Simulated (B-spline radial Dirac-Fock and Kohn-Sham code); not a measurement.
**X-ray emission lines of No⁷⁶⁺**

System: nobelium as No⁷⁶⁺, configuration [Ar] 3d8.

Input of the calculation (task.json; shells as n, l, electrons):

```json
{"items": [{
  "Z": 102,
  "q": 76,
  "cfg": [[1, 0, 2], [2, 0, 2], [2, 1, 6], [3, 0, 2], [3, 1, 6], [3, 2, 8]],
  "A": 259,
  "rrms": 5.8989,
  "do": ["binding"]
}]}
```

Command: `python xray_run.py task.json out`

These are calculated numbers from a radial finite-basis atomic code; the model is relaxed Dirac-Fock hole states (ΔSCF) with Breit and QED corrections and a finite nucleus. A line energy is the difference of two single-hole energies; the list is a selection of electric-dipole transitions between resolved j subshells. Correlation and solid-state effects are left out.

```
 line  energy (keV)  wavelength (Å)
 K-M3       144.173        0.085997
 K-M2       142.533        0.086986
 K-L3       127.536        0.097215
 K-L2       121.076         0.10240
L1-M3        24.030         0.51595
L1-M2        22.390         0.55376
L2-M1        21.053         0.58891
L3-M1        14.593         0.84960
```
